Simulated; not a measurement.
Values are calculated unless marked as measured or tabulated.
Species: Ga+. Configuration: [Ar] 3d10 4s2.

Level of theory: scalar-relativistic Kohn-Sham, PBE, spin-polarised, spherical densities, finite nucleus; Fermi nuclear charge, rms radius 3.9973 fm (a radial shooting solver on a logarithmic mesh with Libxc functionals).

Energy parts (hartree):
| part | energy |
|---|---|
| total | -1943.71818 |
| kinetic | 1976.76304 |
| electron-nucleus | -4675.11897 |
| Hartree | 829.92501 |
| exchange-correlation | -75.28725 |

Orbitals (lengths in bohr, moments of r in powers of bohr):
orbital  occ.  eigenvalue (hartree)     <r^2>
1s          2             -376.2464  0.003178
2s          2             -46.69304   0.05597
2p          6             -40.68576   0.04458
3s          2              -5.74778    0.4907
3p          6              -3.93747    0.5443
3d         10              -1.00776    0.8524
4s          2              -0.60019     5.652
4p          0              -0.33324     9.527

The highest occupied level is 4s at -16.332 eV. Summed over all electrons, <r^2> = 24.46 bohr^2, which gives a Langevin (diamagnetic) susceptibility term of -19.4 x 10^-6 cm^3/mol. For comparison, the ionisation energy in NIST's Atomic Spectra Database is 20.515 eV (measured). In exact Kohn-Sham theory the highest level is minus the ionisation energy, but local and semilocal functionals leave it too shallow, through self-interaction and a potential that decays too fast; potentials with the right tail come closer. The density falls to 0.001 e/bohr^3 at r = 3.74 bohr. The electron density at the nucleus is 2.856e+04 e/bohr^3 (large components only).

The run behind this needed 0.13 s on one thread (processor not recorded).
